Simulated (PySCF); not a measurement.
C₂H₉ClSi₃, SMILES C[Si@@H]1C[SiH2][Si@@H]1Cl. Atoms are numbered in the order given.

```xyz
15

C     -2.1486    -1.0705     0.6129
Si    -1.2460    -0.4067    -0.8986
C      0.0953    -1.6284    -1.5051
Si     1.5170    -1.1233    -0.3308
Si     0.4997     1.0057    -0.1665
Cl     0.3073     1.9005     1.7127
H     -1.4338    -1.3746     1.3942
H     -2.8044    -0.2976     1.0437
H     -2.7692    -1.9443     0.3548
H     -2.2176     0.0251    -1.9537
H      0.3828    -1.3675    -2.5403
H     -0.1831    -2.6961    -1.4959
H      1.4125    -1.8505     0.9727
H      2.8997    -1.3034    -0.8738
H      1.0193     2.0332    -1.1205
```
Charge 0, spin multiplicity 1.

Coordinates come from a r2SCAN-D4/def2-SVP optimisation. The structure was generated by enumeration; whether it is a known compound was not checked.

Two levels are set side by side: PBE/pcSseg-1 (PySCF) and B3LYP/pcSseg-1 (PySCF). GIAO shifts against HCl (³⁵Cl), TMS (²⁹Si), TMS (¹H), TMS (¹³C) at the same level; non-relativistic, no solvent, atoms listed together averaged. Without spin–orbit terms, shifts of atoms bonded to Cl or Br come out too high at both levels. Differences are taken from unrounded values.

```csv
quantity,B3LYP,PBE,PBE minus B3LYP
δ(¹³C) of C1 (ppm),-3.0,-3.0,0.0
δ(²⁹Si) of Si2 (ppm),-10.1,-11.6,-1.5
δ(¹³C) of C3 (ppm),-4.5,-4.3,0.2
δ(²⁹Si) of Si4 (ppm),-40.6,-43.2,-2.6
δ(²⁹Si) of Si5 (ppm),14.7,10.8,-3.9
δ(³⁵Cl) of Cl6 (ppm),-70.8,-51.6,19.2
δ(¹H) of H10 (ppm),5.22,5.53,0.31
δ(¹H) of H15 (ppm),5.95,6.29,0.34
```

Rough cost on one machine, each run with all the roots and properties that it gave: B3LYP against PBE within a factor of 2.
